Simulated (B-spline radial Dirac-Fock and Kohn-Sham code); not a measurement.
## Form factor and incoherent scattering function of Am²⁺

System: americium as Am²⁺, 1s2 2s2 2p6 3s2 3p6 3d10 4s2 4p6 4d10 4f14 5s2 5p6 5d10 5f7 6s2 6p6.

The computed values come from an atomic code on a B-spline grid: relativistic Hartree-Fock (Dirac-Fock) wave functions, averaged over the configuration. f₀ is the Fourier transform of the spherical electron density, S the Waller-Hartree incoherent function, and s = sin θ/λ.

| s (Å⁻¹) | f₀ | S |
| --- | --- | --- |
| 0 | 93.000 | 0.000 |
| 0.06 | 91.558 | 1.594 |
| 0.07 | 91.057 | 2.116 |
| 0.09 | 89.864 | 3.296 |
| 0.11 | 88.451 | 4.591 |
| 0.14 | 86.009 | 6.605 |
| 0.17 | 83.307 | 8.574 |
| 0.21 | 79.521 | 11.040 |
| 0.26 | 74.818 | 13.904 |
| 0.32 | 69.564 | 17.147 |
| 0.4 | 63.464 | 21.144 |
| 0.49 | 57.714 | 25.134 |
| 0.61 | 51.366 | 29.878 |
| 0.75 | 45.284 | 34.889 |
| 0.92 | 39.328 | 40.306 |
| 1.13 | 33.524 | 46.011 |
| 1.4 | 27.610 | 51.665 |
| 1.72 | 22.138 | 56.751 |
| 2.13 | 17.391 | 62.166 |
| 2.62 | 14.263 | 67.657 |
| 3.23 | 11.924 | 72.963 |
| 3.98 | 9.435 | 77.389 |
| 4.91 | 6.977 | 81.010 |

f₀ starts at the number of electrons, 93, and has fallen to half at s ≈ 0.72 Å⁻¹. The sum of ⟨r²⟩ over the electrons is 55.88 bohr².
